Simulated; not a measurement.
Reactions of C3H4FGa, SMILES `FCC#[C][GaH2]`.

Gas-phase electronic energies from the program, PBE0-D4/def2-TZVP geometries. CCSD(T)/CBS is the MP2 limit (def2-TZVPP, def2-QZVPP) plus CCSD(T) − MP2 in def2-TZVPP, frozen cores. This one scheme is used for every species, atoms too. For atomizations the MP2-based limit and the directly extrapolated one differ by several kJ/mol either way, and by 10 to 25 for some Ge, Se and Sn compounds, so smaller differences from it don't rank the levels. No spin–orbit coupling; open shells (•) take unrestricted orbitals. Spin–orbit coupling would lower the free atoms: a little for C, F; clearly for Ga. Bonds to Br, Ga are less sure, by a few kJ/mol each and by 10 to 20 or more in all where they break to atoms, as the def2 sets lack core-valence functions. Scalar relativity is left out up to krypton. Each species was taken in one conformer, which may not be the lowest.

```json
{"reaction": "`FCC#[C][GaH2]` + `FCC[SiH3]` → `[SiH3][CH2][GaH2]` + `FCC#CCF`", "CCSD(T)/CBS(def2) (eV)": "?"}
{"reaction": "`FCC#[C][GaH2]` + `[SiH3]O[SiH](S)Cl` → `S[SiH](Cl)[O][GaH2]` + `FCC#C[SiH3]`", "CCSD(T)/CBS(def2) (eV)": "0.19"}
{"reaction": "`FCC#[C][GaH2]` → 3 C• + F• + Ga• + 4 H•", "CCSD(T)/CBS(def2) (eV)": "34.82"}
{"reaction": "`FCC#[C][GaH2]` + `C[Si](C)(C)C` → `C[Si](C)(C)[GaH2]` + `CC#CCF`", "CCSD(T)/CBS(def2) (eV)": "0.66"}
{"reaction": "`FCC#[C][GaH2]` + `C=C` → `C=CC#[C][GaH2]` + `CF`", "CCSD(T)/CBS(def2) (eV)": "-0.24"}
{"reaction": "`FCC#[C][GaH2]` + HBr → `FCBr` + `C#[C][GaH2]`", "CCSD(T)/CBS(def2) (eV)": "0.31"}
{"reaction": "`FCC#[C][GaH2]` + CH₃NH₂ → `CNC#CCF` + `[GaH3]`", "CCSD(T)/CBS(def2) (eV)": "?"}
{"reaction": "`FCC#[C][GaH2]` + CH₃SH → `CSCF` + `C#[C][GaH2]`", "CCSD(T)/CBS(def2) (eV)": "?"}
{"reaction": "`FCC#[C][GaH2]` + `C=C(C)OC` → `C=[C]([GaH2])OC` + `CC#CCF`", "CCSD(T)/CBS(def2) (eV)": "0.50"}
{"reaction": "`FCC#[C][GaH2]` + `CF` → `FCC#CCF` + `[GaH3]`", "CCSD(T)/CBS(def2) (eV)": "0.81"}
```

Question: Fill in the missing values. (An estimate is asked.)

Answer: Computed: `FCC#[C][GaH2]` + `FCC[SiH3]` → `[SiH3][CH2][GaH2]` + `FCC#CCF`: +0.35 eV; `FCC#[C][GaH2]` + CH₃NH₂ → `CNC#CCF` + `[GaH3]`: +0.98 eV; `FCC#[C][GaH2]` + CH₃SH → `CSCF` + `C#[C][GaH2]`: +0.07 eV.

Largest T1 diagnostic: 0.014, for `C#[C][GaH2]`.

Wall times of runs on species here (2 to 17 atoms): PBE0-D4/def2-TZVPP single point (23 runs), 0.35 to 7 s each on 2 to 4 threads, plus one NVIDIA H100 GPU for 2 of the runs; PBE0-D4/def2-TZVP relaxation (23 runs), 2.3 s to 4.2 min each on 2 to 4 threads, plus one NVIDIA H100 GPU for 2 of the runs; MP2/def2-QZVPP single point (18 runs), 4.2 to 76 s each on 2 to 4 threads, plus one NVIDIA H100 GPU for 2 of the runs; PBE0-D4/def2-TZVP vibrational analysis (19 runs), 3.5 s to 4.5 min each on 2 to 4 threads. They ran on various AMD EPYC, Arm Neoverse and Intel Xeon processors (where recorded). Some hosts and some GPUs were shared, so the times are rough. The program was a development build.
